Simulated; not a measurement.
Start from `[NH2][Al]([NH2])[Cl]` and change one atom or group to get `[NH2][Al]([Cl])[CH2][SiH3]`.

PBE0-D4/def2-TZVP geometries, multiplicity 1. Each molecule was computed in one conformer, which needn't be the lowest.

| property | `[NH2][Al]([NH2])[Cl]` |
| --- | --- |
| LUMO energy (PBE/def2-TZVPP) / eV | -0.90 |
| HOMO–LUMO gap (PBE0/def2-TZVPP) / eV | 7.18 |
| size of the dipole moment (ωB97M-V/def2-TZVPP) / D | 2.47 |
| LUMO energy (B3LYP/def2-TZVPP) / eV | -0.39 |
| HOMO–LUMO gap (PBE/def2-TZVPP) / eV | 4.93 |
| HOMO–LUMO gap (ωB97M-V/def2-TZVPP) / eV | 11.07 |

Q: Give the same properties after the change, and the shifts. (Best estimate.)

A: Computed: 
```csv
property,`[NH2][Al]([Cl])[CH2][SiH3]`,shift
LUMO energy (PBE/def2-TZVPP) / eV,-1.06,-0.16
HOMO–LUMO gap (PBE0/def2-TZVPP) / eV,7.44,0.26
size of the dipole moment (ωB97M-V/def2-TZVPP) / D,1.64,-0.83
LUMO energy (B3LYP/def2-TZVPP) / eV,-0.52,-0.13
HOMO–LUMO gap (PBE/def2-TZVPP) / eV,5.25,0.32
HOMO–LUMO gap (ωB97M-V/def2-TZVPP) / eV,11.36,0.29
```

With PBE0 the HOMO falls by 0.44 eV and the LUMO falls by 0.18 eV, so the gap widens by about 0.26 eV. PBE moves the HOMO by -0.48 eV and ωB97M-V by -0.45 eV. Dipoles are sizes alone; their direction can turn.

B3LYP here is the variant with VWN-RPA as its local correlation; programs differ in this.

Positive LUMOs are unbound, so they and the gaps depend on the basis.

Wall-clock times of runs on species here (8 to 12 atoms): PBE0-D4/def2-TZVPP single point (2 runs), 1.9 to 4.8 s each; B97M-V/def2-TZVPP single point, 5.5 s; wB97M-V/def2-TZVPP single point (2 runs), 7.5 to 18 s each; PBE0-D4/def2-TZVP relaxation (2 runs), 13 to 37 s each; PBE0-D4/def2-TZVP vibrational analysis, 64 s. They ran on 4 threads of Arm Neoverse V1. The hosts were shared with other jobs. The program was a development build.
